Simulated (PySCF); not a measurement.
Species: C₄H₁₀Ge.
InChI=1S/C4H10Ge/c1-3-5-4-2/h3H,1,4-5H2,2H3

Torsions of this conformer, `[CH2:1]=[CH:2][GeH2:3][CH2:4][CH3:5]`: C1–C2–Ge3–C4 116°, C2–Ge3–C4–C5 179°.

The closed-shell ground state was solved at several levels (PySCF, density fitting, gas phase). The structure is a single GFN2-xTB conformer in the gas phase; no vibrational or solvent corrections. Relativistic effects, spin–orbit coupling among them, are left out although an element past zinc is present.

```csv
level,basis functions,total energy (Eh),HOMO (eV),LUMO (eV),gap (eV),dipole (D)
B3LYP/pcJ-1 (pcSseg-1 on Ge),249,-2235.2720,-7.42,-0.30,7.12,0.69
B3LYP/def2-SVPD,198,-2235.0998,-7.44,-0.41,7.03,0.71
```

Question: Estimate the row for PBE0/pcSseg-1, a basis of 159 functions; the other rows only guide the guess.

Answer: Total energy -2234.7136 Eh, HOMO -7.67 eV, LUMO -0.10 eV, gap 7.57 eV, dipole 0.65 D.

Question: Over all these levels, which gives the widest orbital gap and which the narrowest?

Answer: PBE0/pcSseg-1 (global hybrid, 25 % exact exchange) has the widest, 7.57 eV, and B3LYP/def2-SVPD (global hybrid, 20 % exact exchange) the narrowest, 7.03 eV. Functional and basis both differ between the two, so the spread mixes both effects.

Question: How far do the dipole and the HOMO energy spread over the levels?

Answer: The dipole runs from 0.65 to 0.71 D (mean 0.68 D) and the HOMO from -7.67 to -7.42 eV.

Time and hardware: 3 timed runs behind this (inputs of 15 atoms) needed 17 to 81 s of wall time each, on one thread of Arm Neoverse V1 or Intel Xeon at 2.5 GHz. For example: PBE0/pcSseg-1 NMR shielding, 17 s; TDDFT B3LYP/def2-SVPD, 81 s. Each time covers all that its run computed. The hosts were shared with other jobs.
